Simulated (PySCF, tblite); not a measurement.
Isomers of C4H9NP2, one GFN2-xTB conformer each. Single-point energies are computed at PBE0/pcSseg-1 (PySCF, gas phase, no added dispersion term), electronic only.

```tsv
SMILES	GFN2-xTB relative energy (kcal/mol)
CP(CP)CC#N	2.8
N#CCPCCP	0.0
```

Conformers: `[CH3:1][P:2]([CH2:3][PH2:4])[CH2:5][C:6]#[N:7]` with C1–P2–C3–P4 74°, P2–C3–P4–H 70° and 163°, C1–P2–C5–C6 166°; `[N:1]#[C:2][CH2:3][PH:4][CH2:5][CH2:6][PH2:7]` with C2–C3–P4–C5 54°, C3–P4–C5–C6 -163°, P4–C5–C6–P7 -27°, C5–C6–P7–H -72° and -165°.

Task: What does PBE0/pcSseg-1 give for the same structures?

Result: 
```tsv
SMILES	PBE0/pcSseg-1 E (Eh)	PBE0/pcSseg-1 (kcal/mol)	GFN2-xTB (kcal/mol)	point group
CP(CP)CC#N	-894.70279	0.0	2.8	C1
N#CCPCCP	-894.68395	11.8	0.0	C1
```

GFN2-xTB puts N#CCPCCP lowest instead. 

Task: Which frontier levels, dipoles and rotational constants go with these structures?

Result: 
```csv
SMILES,"HOMO (eV, PBE0/pcSseg-1)",LUMO (eV),dipole (D),"A, B, C (MHz)"
CP(CP)CC#N,-7.37,-0.09,3.56,"2692, 1050, 810.9"
N#CCPCCP,-6.70,-0.48,3.08,"4174, 895.5, 796.1"
```

Task: What happens when harmonic zero-point energies from GFN2-xTB frequencies are added?

Result: 
| SMILES | ZPE (kcal/mol) | electronic (kcal/mol) | with ZPE (kcal/mol) |
| --- | --- | --- | --- |
| CP(CP)CC#N | 73.4 | 0.0 | 0.0 |
| N#CCPCCP | 73.5 | 11.8 | 11.9 |

The zero-point energies span 0.1 kcal/mol. The order is unchanged.

Wall times with 16 atoms in the input: PBE0/pcSseg-1 NMR shielding in PySCF (2 runs), 20 to 25 s each. They ran on one thread of Arm Neoverse V1 or Arm Neoverse V2. The hosts were shared with other jobs.
